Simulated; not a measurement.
W(NH)2(OSiMe3)2 (C₆H₂₀N₂O₂Si₂W). The state is a triplet with charge 0. Geometry PBE-D4/def2-SVP, that of the neutral singlet; atoms count from 1.

```xyz
33

W    -0.969   -0.078   -1.110
N    -1.926    0.639    0.207
H    -2.810    1.001    0.576
N    -1.973   -0.334   -2.543
H    -2.767   -0.361   -3.183
O    -0.317   -1.758   -0.496
Si   -0.464   -2.768    0.875
C    -0.015   -1.749    2.395
C     0.731   -4.197    0.609
C    -2.252   -3.356    0.954
H    -0.127   -2.337    3.329
H    -0.677   -0.861    2.460
H     1.033   -1.390    2.338
H     1.773   -3.827    0.516
H     0.695   -4.911    1.458
H     0.482   -4.751   -0.319
H    -2.936   -2.488    1.059
H    -2.530   -3.899    0.028
H    -2.422   -4.034    1.817
O     0.430    1.139   -1.543
Si    1.083    2.597   -0.937
C     1.557    2.304    0.864
C    -0.247    3.922   -1.080
C     2.584    2.989   -2.001
H     2.312    1.496    0.949
H     0.663    2.003    1.449
H     1.982    3.219    1.329
H    -1.144    3.622   -0.500
H     0.106    4.899   -0.690
H    -0.553    4.061   -2.137
H     3.334    2.174   -1.941
H     2.292    3.105   -3.064
H     3.072    3.930   -1.672
```

In the def2 sets W takes a core potential; there is no spin–orbit coupling. Single mean-field runs in def2-TZVP are fitted with def2-universal-jkfit. At PBE0-D4/def2-TZVP a singlet of charge 0 lies 4.19 eV below the triplet at the same geometry.

(1) Estimate the Mulliken populations of the heavy atoms from the PBE0/def2-TZVP orbitals of the program.

(2) Where does the spin sit?

(3) And the Mayer bond orders between heavy atoms (over 0.3)?

Answers

(1) 
```
atom  charge (e)  spin (α − β)  d electrons
  W1        1.28          0.66         3.68
  N2       -0.63          0.48            –
  N4       -0.54          0.73            –
  O6       -0.56          0.05            –
 Si7        0.51          0.01            –
  C8       -0.50          0.00            –
  C9       -0.48          0.00            –
 C10       -0.49          0.00            –
 O20       -0.56          0.04            –
Si21        0.51          0.01            –
 C22       -0.50          0.00            –
 C23       -0.49          0.00            –
 C24       -0.49          0.00            –
```
Mulliken values depend strongly on the basis.

(2) Summed by element: W 0.66, N 1.21, H 0.01, O 0.09, Si 0.02, C 0.01, of 2 unpaired in all. Largest on single atoms: N4 0.73, W1 0.66, N2 0.48.

(3) W1–N2 1.72 (1.78 Å); W1–N4 1.53 (1.77 Å); W1–O6 0.98 (1.90 Å); W1–O20 0.97 (1.90 Å); O6–Si7 1.05 (1.71 Å); Si7–C8 0.99 (1.88 Å); Si7–C9 1.01 (1.88 Å); Si7–C10 0.98 (1.88 Å); O20–Si21 1.05 (1.71 Å); Si21–C22 0.99 (1.88 Å); Si21–C23 0.98 (1.88 Å); Si21–C24 1.01 (1.88 Å).
